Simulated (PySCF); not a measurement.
Correlation energy of Hg(72+) (mercury, charge +72)

[He] 2s2 2p4, high-spin 3P determinant. Calculation: PySCF 2.14, in an even-tempered Gaussian basis (16 s from 51 bohr⁻², ratio 2.5; 11 p from 66 bohr⁻², ratio 2.5; 5 d from 260 bohr⁻², ratio 2.7; 4 f from 390 bohr⁻², ratio 2.7); the spin-free X2C one-electron Hamiltonian (Gaussian nucleus). Frozen: nothing; 8 electrons correlated; the 8 highest virtual orbitals of each spin left out.

```tsv
level	correlation energy (mhartree)
CCSD	-332.29
(T)	-0.03
CCSD(T)	-332.32
```

Diagnostics: T1 = 2.0e-05, D1 = 0.0001, largest double amplitude 0.003.

Spin-orbit coupling is strong in this species (close to jj coupling), so the high-spin LS determinant is a model state, not a physical level.

Cost of the coupled-cluster step: roughly 50 core-seconds, for 8 correlated electrons.

Iterations:

```
CC2 = 0
CCSD nocc = (np.int64(5), np.int64(3)), nmo = (94, 94)
frozen orbitals [[94, 95, 96, 97, 98, 99, 100, 101], [94, 95, 96, 97, 98, 99, 100, 101]]
max_cycle = 100
direct = 0
conv_tol = 1e-08
conv_tol_normt = 1e-06
diis_space = 8
diis_start_cycle = 0
Init t2, MP2 energy = -0.330293238537651
Init E_corr(UCCSD) = -0.330293238537654
cycle = 1  E_corr(UCCSD) = -0.332249348945597  dE = -0.00195611041  norm(t1,t2) = 0.000216173
cycle = 2  E_corr(UCCSD) = -0.332289862209261  dE = -4.05132637e-05  norm(t1,t2) = 7.4003e-06
cycle = 3  E_corr(UCCSD) = -0.332290970951573  dE = -1.10874231e-06  norm(t1,t2) = 3.18966e-07
cycle = 4  E_corr(UCCSD) = -0.332290967523929  dE = 3.42764411e-09  norm(t1,t2) = 4.48236e-09
UCCSD converged
E(UCCSD) = -11737.81956637161  E_corr = -0.3322909675239291
UCCSD(T) correction = -2.55647584480942e-05
```

At this charge the one-electron X2C treatment keeps the bare 1/r₁₂, with no two-electron picture change or Breit term. That inflates the 1s pair energies well beyond their four-component values; and a scalar Hamiltonian misses the large spin-orbit splitting of the p shells, which matters for ns² → np² pairs.

Spin-orbit coupling is strong in this species, so the high-spin LS determinant is a model state.
